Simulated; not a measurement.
Q: The mean radii <r> (bohr) of the occupied orbitals of an atom or ion are listed with their occupations. Calculated with a radial shooting solver on a logarithmic mesh with Libxc functionals: scalar-relativistic Kohn-Sham, r2SCAN, spin-polarised, spherical densities, finite nucleus; meta-GGA in the generalised Kohn-Sham scheme; Fermi nuclear charge, rms radius of each element as measured or else 0.836 A^(1/3) + 0.57 fm.

| orbital | occ. | <r> |
|---|---|---|
| 1s up | 1 | 0.01280 |
| 1s down | 1 | 0.01280 |
| 2s up | 1 | 0.05362 |
| 2s down | 1 | 0.05362 |
| 2p up | 3 | 0.05054 |
| 2p down | 3 | 0.05055 |
| 3s up | 1 | 0.1365 |
| 3s down | 1 | 0.1365 |
| 3p up | 3 | 0.1408 |
| 3p down | 3 | 0.1408 |
| 3d up | 5 | 0.1278 |
| 3d down | 5 | 0.1278 |
| 4s up | 1 | 0.2715 |
| 4s down | 1 | 0.2715 |
| 4p up | 3 | 0.2846 |
| 4p down | 1 | 0.2847 |

Name the element and its charge. Open shells, if any, are filled with parallel spins first.

A: Z = 96, curium, charge +62: Cm62+ in [Ar] 3d10 4s2 4p4. The 1s radius gives Z: for a bare nucleus <r> = (2 gamma + 1)/(2Z) with gamma = sqrt(1 - (Z/c)^2), 0.01264 bohr for Z = 96, and screening makes it slightly larger (0.01280 here). The occupations add up to 34, and the charge is Z minus that.

Cost: the calculation behind this took 0.17 s (wall time) on one thread (processor not recorded).
